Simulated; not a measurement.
One change: `FCOB[SiH3]` becomes `FC[O][SnH3]`.

PBE0-D4/def2-TZVP geometries, multiplicity 1. Each molecule was computed in one conformer, which needn't be the lowest.

Elements past krypton have def2 core potentials.

| property | `FCOB[SiH3]` |
| --- | --- |
| HOMO energy (ωB97M-V/def2-TZVPP) / eV | -10.15 |
| LUMO energy (PBE/def2-TZVPP) / eV | -2.39 |
| HOMO–LUMO gap (ωB97M-V/def2-TZVPP) / eV | 10.69 |
| zero-point energy (PBE0-D4/def2-TZVP) / kJ/mol | 192.5 |
| HOMO energy (PBE/def2-TZVPP) / eV | -6.68 |
| HOMO–LUMO gap (PBE/def2-TZVPP) / eV | 4.29 |

Task: What does the change do to each property? (An estimate is asked.)

Result: The calculation gave: 
```tsv
property	`FC[O][SnH3]`	shift
HOMO energy (ωB97M-V/def2-TZVPP) / eV	-10.38	-0.23
LUMO energy (PBE/def2-TZVPP) / eV	-1.29	1.10
HOMO–LUMO gap (ωB97M-V/def2-TZVPP) / eV	11.35	0.66
zero-point energy (PBE0-D4/def2-TZVP) / kJ/mol	144.4	-48.1
HOMO energy (PBE/def2-TZVPP) / eV	-6.46	0.22
HOMO–LUMO gap (PBE/def2-TZVPP) / eV	5.17	0.88
```

The zero-point energy changes by -48.1 kJ/mol with -6 modes.

Positive LUMOs are unbound, so they and the gaps depend on the basis.

Wall-clock times of runs on species here (9 to 11 atoms): PBE0-D4/def2-TZVPP single point (2 runs), 1.4 to 1.9 s each; PBE0-D4/def2-TZVP vibrational analysis (2 runs), 99 s to 2.7 min each. They ran on 4 threads of Intel Xeon Platinum 8488C or virtual AMD Turin (where recorded). Some hosts were shared, so the times are rough. The program was a development build.
